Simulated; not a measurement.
Ionisation ladder of iridium, from Ir66+ to Ir76+. Each ion is in the ground configuration listed by NIST, and IE = E(next ion) - E(this ion), with E = 0 for the bare nucleus. All-electron calculation, scalar-relativistic Kohn-Sham, exchange-only LDA, spin-polarised, spherical densities, point nucleus; open shells are filled with parallel spins first (spin-orbit coupling, left out, can overturn this in heavy ions). Program: a radial shooting solver on a logarithmic mesh with Libxc functionals.

[
 {"species": "Ir66+", "configuration": "[Ne] 3s1", "IE, Delta-SCF (eV)": "7870.0", "<r> HOMO (bohr)": "0.174", "IE, NIST (eV)": "7850", "kind": "theory", "error (eV)": "+20.0"},
 {"species": "Ir67+", "configuration": "[Ne]", "IE, Delta-SCF (eV)": "17528.4", "<r> HOMO (bohr)": "0.0650", "IE, NIST (eV)": "17040", "kind": "theory", "error (eV)": "+488.4"},
 {"species": "Ir68+", "configuration": "[He] 2s2 2p5", "IE, Delta-SCF (eV)": "17873.5", "<r> HOMO (bohr)": "0.0646", "IE, NIST (eV)": "17390", "kind": "theory", "error (eV)": "+483.5"},
 {"species": "Ir69+", "configuration": "[He] 2s2 2p4", "IE, Delta-SCF (eV)": "18211.7", "<r> HOMO (bohr)": "0.0643", "IE, NIST (eV)": "17770", "kind": "theory", "error (eV)": "+441.7"},
 {"species": "Ir70+", "configuration": "[He] 2s2 2p3", "IE, Delta-SCF (eV)": "18672.2", "<r> HOMO (bohr)": "0.0638", "IE, NIST (eV)": "18120", "kind": "theory", "error (eV)": "+552.2"},
 {"species": "Ir71+", "configuration": "[He] 2s2 2p2", "IE, Delta-SCF (eV)": "19027.2", "<r> HOMO (bohr)": "0.0634", "IE, NIST (eV)": "20210", "kind": "theory", "error (eV)": "-1182.8"},
 {"species": "Ir72+", "configuration": "[He] 2s2 2p1", "IE, Delta-SCF (eV)": "19375.3", "<r> HOMO (bohr)": "0.0631", "IE, NIST (eV)": "20650", "kind": "theory", "error (eV)": "-1274.7"},
 {"species": "Ir73+", "configuration": "[He] 2s2", "IE, Delta-SCF (eV)": "21239", "<r> HOMO (bohr)": "0.0707", "IE, NIST (eV)": "21200", "kind": "theory", "error (eV)": "+38.8"},
 {"species": "Ir74+", "configuration": "[He] 2s1", "IE, Delta-SCF (eV)": "21592", "<r> HOMO (bohr)": "0.0704", "IE, NIST (eV)": "21556.6", "kind": "theory", "error (eV)": "+35.3"},
 {"species": "Ir75+", "configuration": "[He]", "IE, Delta-SCF (eV)": "86698", "<r> HOMO (bohr)": "0.0174", "IE, NIST (eV)": "86442.4", "kind": "theory", "error (eV)": "+255.9"},
 {"species": "Ir76+", "configuration": "1s1", "IE, Delta-SCF (eV)": "88195", "<r> HOMO (bohr)": "0.0173", "IE, NIST (eV)": "88114", "kind": "theory", "error (eV)": "+81.0"}
]

Reference values: NIST Atomic Spectra Database (exp. = measured, semi-emp. = semi-empirical, theory = theoretical value adopted there). Errors are taken from the NIST values before rounding. The ionisation energy per charge of the ion left behind rises most, in proportion, at Ir75+ ([He]), from 287.89 to 1140.8 eV. Open shells are spherical and high-spin; term and fine-structure splittings are not resolved. Spin-orbit splitting is averaged out at the scalar-relativistic level. Nuclear size, the Breit interaction and QED, all absent here, shift the 1s and 2s values of heavy ions.

Timing: 11 timed runs behind this took 0.02 to 0.08 s of wall time each (median 0.06 s), on one thread (processor not recorded).
